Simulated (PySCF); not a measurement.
Trend along the alkaline earths: MBr molecules

r²SCAN with triple-zeta basis sets in PySCF, for the lowest determinant that a PBE0 search found; no spin–orbit coupling. De refers to high-spin ground-configuration atoms. A positive dipole means M(−)Br(+).

```
 M                   basis  state (unpaired electrons)  Re (Å)  ωe (cm⁻¹)  De (eV)  μ (D)
Be            x2c-TZVPPall               doublet (σ ↑)   1.971        693     3.80  -0.74
Mg            x2c-TZVPPall               doublet (σ ↑)   2.364        367     3.13  -3.33
Ca              def2-TZVPP               doublet (σ ↑)   2.594        288     4.21  -4.21
Sr            x2c-TZVPPall               doublet (σ ↑)   2.733        215     4.19  -4.83
Ba            x2c-TZVPPall               doublet (σ ↑)   2.846        193     4.63  -5.22
Ra  cc-pVTZ-X2C/cc-pVTZ-DK               doublet (σ ↑)   2.957        166     4.15  -6.20
```

The shortest bond is that of BeBr (1.971 Å), the longest that of RaBr (2.957 Å). BaBr is bound most strongly (4.63 eV) and MgBr least (3.13 eV).

The rows differ in basis set, which adds steps of its own.

Down a group the atoms grow and get heavier, so bonds lengthen and wavenumbers fall; this series shows no clear exception.

Spin–orbit coupling is left out, which matters for elements this heavy, above all for dissociation energies. States were picked by a PBE0 search and need not be the measured ground states.
